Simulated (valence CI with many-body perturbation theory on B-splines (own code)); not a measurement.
# Energy levels of Sg XXIV

Method: relativistic CI+MBPT: five valence electrons over a frozen Dirac-Fock core [Xe] 4f14 5d10, a basis of 7 s, 7 p, 7 d, 7 f, 4 g, 2 h functions for each j, with the one-electron correlation potential Σ1, the two-electron term Σ2, the three-electron term Σ3, Breit, model QED; selected CI, second order for the rest, scaled by the run's own slope (own B-spline code, finite nucleus).

No measured spectrum was set against this ion. As an estimate, terms of the open shell hold to a few per cent of their energy, and close levels can change places; configurations with another count of f electrons can be misplaced by thousands of cm⁻¹. Among the levels kept, up to 1000 cm⁻¹ of a level comes from second order outside the variational space, and about a tenth of that is noise between levels of different J, which matters for small intervals. The start configuration was taken from a lighter ion of the sequence.

Levels 1 to 45 of 209, with energies above the lowest level, (5f5/2^3 6s^2) J=9/2. "Leading %" is the weight of the configuration and term that name the level; weights of strongly mixed levels are sums over their largest components and can fall short. In the jj column 3d3/2^4 stands for four electrons in 3d with j = 3/2. Lifetimes count E1, E2, E3, M1 and M2 decay at the calculated energies, and are blank where another channel may lead or the interval is too uncertain; long ones can be off by a factor of two.

```tsv
No.	Configuration	Term	J	E (cm⁻¹)	Leading %	g	Lifetime	Second component	Leading jj
1	5f³6s²	⁴I°	9/2	0.0	66	0.799		28 % 5f³6s² ²H°	5f5/2^3 6s^2 (94 %)
2	5f³6s²	²D°	3/2	21761	39	0.776		38 % 5f³6s² ⁴F°	5f5/2^3 6s^2 (94 %)
3	5f³6s²	⁴G°	5/2	35951	48	0.781	199 ms	28 % 5f³6s² ²F°	5f5/2^3 6s^2 (90 %)
4	5f³6s²	⁴I°	11/2	36753	88	0.977	628 μs	10 % 5f³6s² ²H°	5f5/2^2 5f7/2 6s^2 (97 %)
5	5f³6s²	²G°	9/2	50024	35	1.006	899 μs	24 % 5f³6s² ⁴I°	5f5/2^2 5f7/2 6s^2 (93 %)
6	5f³6s²	⁴I°	13/2	55895	51	1.032	6.19 ms	41 % 5f³6s² ²K°	5f5/2^2 5f7/2 6s^2 (82 %)
7	5f³6s²	⁴F°	5/2	56829	65	0.979	1.24 ms	17 % 5f³6s² ⁴G°	5f5/2^2 5f7/2 6s^2 (96 %)
8	5f³6s²	⁴S°	3/2	56960	41	1.334	1.39 ms	28 % 5f³6s² ⁴F°	5f5/2^2 5f7/2 6s^2 (96 %)
9	5f³6s²	²G°	7/2	59113	50	1.004	3.83 ms	26 % 5f³6s² ⁴F°	5f5/2^2 5f7/2 6s^2 (97 %)
10	5f³6s²	⁴G°	7/2	67390	60	1.068	1.08 ms	24 % 5f³6s² ⁴F°	5f5/2^2 5f7/2 6s^2 (92 %)
11	5f³6s²	²K°	15/2	67832	43	1.055	48.0 ms	32 % 5f³6s² ²L°	5f5/2^2 5f7/2 6s^2 (85 %)
12	5f³6s²	⁴D°	1/2	75545	59	0.263	1.13 ms	40 % 5f³6s² ²P°	5f5/2^2 5f7/2 6s^2 (97 %)
13	5f³6s²	⁴D°	3/2	75590	44	1.061	2.33 ms	33 % 5f³6s² ²D°	5f5/2^2 5f7/2 6s^2 (90 %)
14	5f³6s²	⁴D°	5/2	75659	40	1.127	980 μs	33 % 5f³6s² ²D°	5f5/2^2 5f7/2 6s^2 (93 %)
15	5f³6s²	²H°	11/2	76449	41	1.058	6.33 ms	38 % 5f³6s² ²I°	5f5/2^2 5f7/2 6s^2 (90 %)
16	5f³6s²	²H°	9/2	81567	28	1.119	4.83 ms	27 % 5f³6s² ⁴G°	5f5/2^2 5f7/2 6s^2 (70 %)
17	5f⁴6s	⁶I	7/2	84456	62	0.551	648 μs	30 % 5f⁴6s ⁴H	5f5/2^4 6s (79 %)
18	5f³6s²	⁴I°	13/2	85774	48	1.022	375 μs	46 % 5f³6s² ²K°	5f5/2 5f7/2^2 6s^2 (84 %)
19	5f⁴6s	⁶I	9/2	95924	46	0.904	32.8 μs	22 % 5f⁴6s ⁴H	5f5/2^4 6s (70 %)
20	5f³6s²	²H°	9/2	96289	39	1.074	420 μs	28 % 5f³6s² ⁴G°	5f5/2 5f7/2^2 6s^2 (92 %)
21	5f³6s²	⁴I°	15/2	98807	51	1.073	802 μs	48 % 5f³6s² ²L°	5f5/2 5f7/2^2 6s^2 (71 %)
22	5f³6s²	⁴F°	7/2	98813	45	1.063	490 μs	43 % 5f³6s² ²G°	5f5/2 5f7/2^2 6s^2 (95 %)
23	5f³6s²	²H°	11/2	100990	69	1.079	719 μs	11 % 5f³6s² ²I°	5f5/2 5f7/2^2 6s^2 (87 %)
24	5f³6s²	⁴S°	3/2	102420	33	1.255	458 μs	32 % 5f³6s² ²D°	5f5/2 5f7/2^2 6s^2 (93 %)
25	5f⁴6s	⁴F	3/2	107190	38	0.583	3.01 μs	21 % 5f⁴6s ⁶G	5f5/2^4 6s (89 %)
26	5f³6s²	²D°	5/2	109660	71	1.182	672 μs	18 % 5f³6s² ⁴F°	5f5/2 5f7/2^2 6s^2 (95 %)
27	5f³6s²	⁴D°	7/2	110980	73	1.324	1.40 ms	14 % 5f³6s² ²F°	5f5/2^2 5f7/2 6s^2 (50 %)
28	5f⁴6s	⁴F	5/2	111050	23	1.183	2.31 μs	18 % 5f⁴6s ⁴D	5f5/2^4 6s (85 %)
29	5f³6s²	²H°	9/2	111820	49	1.060	564 μs	27 % 5f³6s² ⁴G°	5f5/2 5f7/2^2 6s^2 (83 %)
30	5f³6s²	²P°	1/2	114850	59	0.395	763 μs	40 % 5f³6s² ⁴D°	5f5/2 5f7/2^2 6s^2 (97 %)
31	5f³6s²	⁴G°	11/2	115290	42	1.110	880 μs	32 % 5f³6s² ²I°	5f5/2 5f7/2^2 6s^2 (92 %)
32	5f³6s²	²I°	13/2	119070	87	1.058	1.19 ms	12 % 5f³6s² ²K°	5f5/2 5f7/2^2 6s^2 (97 %)
33	5f⁴6s	⁶I	11/2	119220	72	1.039	210 μs	14 % 5f⁴6s ⁴H	5f5/2^3 5f7/2 6s (81 %)
34	5f³6s²	²D°	3/2	121420	46	1.010	370 μs	36 % 5f³6s² ⁴D°	5f5/2 5f7/2^2 6s^2 (94 %)
35	5f³6s²	²L°	17/2	122440	99	1.057	1.32 ms		5f5/2 5f7/2^2 6s^2 (99 %)
36	5f⁴6s	⁶I	9/2	124570	38	0.957	5.18 μs	15 % 5f⁴6s ²H	5f5/2^3 5f7/2 6s (63 %)
37	5f³6s²	²F°	5/2	126620	50	0.999	275 μs	31 % 5f³6s² ⁴D°	5f5/2 5f7/2^2 6s^2 (95 %)
38	5f⁴6s	⁶F	1/2	127750	72	-0.447	14.5 μs	25 % 5f⁴6s ⁴D	5f5/2^3 5f7/2 6s (92 %)
39	5f⁴6s	⁴G	7/2	131480	28	0.980	5.55 μs	17 % 5f⁴6s ⁶I	5f5/2^3 5f7/2 6s (80 %)
40	5f⁴6s	⁶I	13/2	132400	54	1.081	129 μs	25 % 5f⁴6s ⁴K	5f5/2^3 5f7/2 6s (68 %)
41	5f⁴6s	⁶F	3/2	132820	40	0.714	6.21 μs	29 % 5f⁴6s ⁶G	5f5/2^3 5f7/2 6s (90 %)
42	5f⁴6s	⁶G	5/2	135640	44	0.905	3.81 μs	23 % 5f⁴6s ⁴G	5f5/2^3 5f7/2 6s (92 %)
43	5f³6s²	²G°	9/2	137720	71	1.121	512 μs	12 % 5f³6s² ⁴F°	5f5/2 5f7/2^2 6s^2 (48 %)
44	5f³6s²	²K°	15/2	138380	55	1.073	339 μs	24 % 5f³6s² ⁴I°	5f7/2^3 6s^2 (84 %)
45	5f⁴6s	⁴K	15/2	139350	33	1.087	374 μs	28 % 5f⁴6s ⁶I	5f5/2^3 5f7/2 6s (78 %)
```

The ionisation energy to 5f²6s² ³H4 of the next ion comes out as 552.25 eV. All 209 levels together are meant to be complete up to 261080 cm⁻¹.

The run behind this took 32 min (wall time) on one thread of Intel Xeon at 2.3 GHz. The host was shared, so the time is rough.
